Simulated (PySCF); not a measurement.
Al(H)(F)2(OH2) (AlF2H3O), SMILES O.[F][AlH][F] (of its parts, which are bonded in the computed structure), neutral, multiplicity 1.

Coordinates come from a B3LYP-D3(BJ)/def2-SVP optimisation.

Computed with C-PCM-PBE0/def2-SVP run with PySCF.

The values are the electrostatic part of the solvation free energy, E(continuum) − E(gas) at the gas-phase geometry, in a cavity of scaled van der Waals radii (PySCF's table); cavitation and dispersion terms are not included. A continuum can't describe solvent molecules that bind to the metal. In vacuum the orbital gap is 8.86 eV. The dipole moment in vacuum is 4.16 D.

Computed values in water (ε = 78.36), n-hexane (ε = 1.88), acetonitrile (ε = 35.69):
```
solvent           ε  ΔG(elec) (kcal/mol)  dipole (D)  gap (eV)
------------  -----  -------------------  ----------  --------
water         78.36                -14.1        4.74      9.99
n-hexane       1.88                 -6.4        4.42      9.43
acetonitrile  35.69                -13.9        4.73      9.98
```
